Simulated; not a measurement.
## A barrier at the coupled-cluster level

Start structure (SiH₅Cl₂OF, closed shell), relaxed at PBE0-D4/def2-TZVP:

Si1  (-1.248, 0.446, -1.175)
H2  (-0.217, 1.024, -2.050)
Cl3  (-2.792, -0.207, -2.338)
Cl4  (1.338, 1.775, 0.736)
H5  (-1.787, 1.335, -0.136)
H6  (0.610, -1.379, 1.029)
F7  (-0.634, -0.857, -0.462)
H8  (2.059, -1.608, 1.500)
O9  (1.273, -1.080, 1.663)
H10  (1.397, 0.551, 1.232)
(Å)

The step: SiH₂ClF ([F][SiH2][Cl]) + HCl + H₂O → SiHCl₂F ([F][SiH]([Cl])[Cl]) + H₂O + H₂; bonds formed: Si1–Cl4, H2–H8, O9–H10; bonds broken: Si1–H2, Cl4–H10, H8–O9. Basis: def2-TZVPP and def2-QZVPP; cores frozen in the correlated methods. Extrapolation: Hartree–Fock as exp(−7.88 √X), correlation as X^−2.97. Energies below are by CCSD(T) at an estimated basis limit (MP2 extrapolated from triple and quadruple zeta, plus CCSD(T) − MP2 in triple zeta).

(1) What are the electronic barrier and the energy of the step, from the start structure to the end structure? (Judge from chemistry; the value comes from the calculation.)

The T1 diagnostic stays at or below 0.011.

Answers

(1) The calculation gives: Barrier 137.5 kJ/mol; step energy -51.3 kJ/mol (downhill); reverse barrier, their difference, 188.8 kJ/mol. Barrier and step energy count from the start structure, the reverse barrier from the end structure.

The saddle point: One imaginary mode of 418i cm⁻¹.
```csv
pair,start (Å),saddle (Å),end (Å)
Si1–Cl4,3.48,2.28,2.03
H2–H8,4.97,1.08,0.75
O9–H10,1.69,1.01,0.96
Si1–H2,1.47,1.60,4.86
Cl4–H10,1.32,1.97,3.19
H8–O9,0.96,1.15,2.55
```

Zero-point energy (harmonic, PBE0-D4): ZPE is 144.8 kJ/mol at the start and 148.1 kJ/mol at the saddle, so the barrier goes from 137.5 to 140.8 kJ/mol.

Labels in which every atom is bracketed show which atoms are joined, not bond orders.

For scale, one of the runs: CCSD(T)/def2-TZVPP, 258 basis functions, launched by `dft run in.yaml --threads 8 --pin off --events-out ev --progress --plain --max-ram 19148MiB`. The run took 110 s on 8 CPU threads of an Arm Neoverse V2 (shared host), with 5.8 GiB of host memory at its peak.
